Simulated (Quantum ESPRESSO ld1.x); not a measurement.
Species: Lr86+. Configuration: [Ne] 3s2 3p5. Method: Dirac Kohn-Sham, LDA (Slater exchange, Perdew-Zunger correlation), spin-unpolarised, spherical densities, point nucleus; open shells fill j = l - 1/2 first; computed with ld1.x of Quantum ESPRESSO 7.5.

Radial electron density D(r) = 4 pi r^2 rho(r):

```
   r/bohr * D(r) (the largest magnitude, 184, reaches the edge; | marks zero)
0.0005407 |      *
 0.000671 |       *
0.0008328 |          *
 0.001034 |             *
 0.001273 |                *
 0.001579 |                     *
  0.00196 |                          *
 0.002433 |                               *
 0.002995 |                                    *
 0.003717 |                                          *
 0.004614 |                                              *
 0.005726 |                                                 *
 0.007107 |                                                  *
  0.00875 |                                                 *
  0.01086 |                                              *
  0.01348 |                                           *
  0.01673 |                                          *
  0.02059 |                                             *
  0.02556 |                                                  *
  0.03172 |                                                      *
  0.03937 |                                                   *
  0.04847 |                                         *
  0.06016 |                            *
  0.07467 |                     *
  0.09267 |                     *
   0.1141 |                     *
   0.1416 |               *
   0.1757 |      *
   0.2181 | *
   0.2685 *
   0.3333 *
   0.4137 *
```

D(r) has 3 maxima, at r = 0.00688, 0.0330, 0.104 bohr, and minima at 0.0158, 0.0809 bohr, inside which lie 2.20, 10.66 electrons.

The calculation behind this took 1.4 s of wall time on one thread (processor not recorded).
